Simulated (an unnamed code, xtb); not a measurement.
One start, two levels: Ga(Me)2(NH2), start shape: pyramidal, angles summing to 284°.

```xyz
12

Ga     0.3339     0.8804     0.6477
C      1.4649    -0.7174     0.0957
H      1.9008    -0.5604    -0.8940
H      0.8706    -1.6332     0.0648
H      2.2860    -0.8629     0.8011
C     -1.3718    -0.2025     0.8782
H     -1.7414    -0.5508    -0.0893
H     -2.1553     0.4049     1.3372
H     -1.1994    -1.0804     1.5058
N     -0.0472     1.3863    -1.0666
H     -0.9728     1.3939    -1.4775
H      0.6315     1.5422    -1.8030
```
Charge 0, spin multiplicity 1.

With GFN2-xTB in xtb the first stationary point (very flat minimum (lowest mode 8i cm⁻¹; its symmetry is not resolved)) lies 160.1 kJ/mol below the start; the intended bonds are there, in a shape that is trigonal planar; point group C1.

Task: What does PBE0/def2-TZVP, restricted (unnamed code) give from the same start?

Result: The same connectivity: the first stationary point (minimum) lies 235.8 kJ/mol below the start; the intended bonds are there, in a shape that is trigonal planar; point group C2v.
Bond lengths (Å): Ga1–C2 1.968, Ga1–C6 1.968, Ga1–N10 1.825, C2–H3 1.091, C2–H4 1.093, C2–H5 1.093, C6–H7 1.093, C6–H8 1.091, C6–H9 1.093, N10–H11 1.006, N10–H12 1.006; angles (°): C2–Ga1–C6 126.1, C2–Ga1–N10 117.0, C6–Ga1–N10 117.0, Ga1–C2–H3 111.8, Ga1–C2–H4 110.6, Ga1–C2–H5 110.6, H3–C2–H4 108.3, H3–C2–H5 108.3, H4–C2–H5 107.1, Ga1–C6–H7 110.6, Ga1–C6–H8 111.8, Ga1–C6–H9 110.6, H7–C6–H8 108.3, H7–C6–H9 107.1 (the first ones only).  Bonds are judged by distance (1.2 times the sum of covalent radii, 1.32 for bridging hydrogen, 1.5 where pieces are held stiffly; atoms across a flat four-ring of two O, N, S or halogen bridges, and doubly bridged s-block atoms, are not joined).
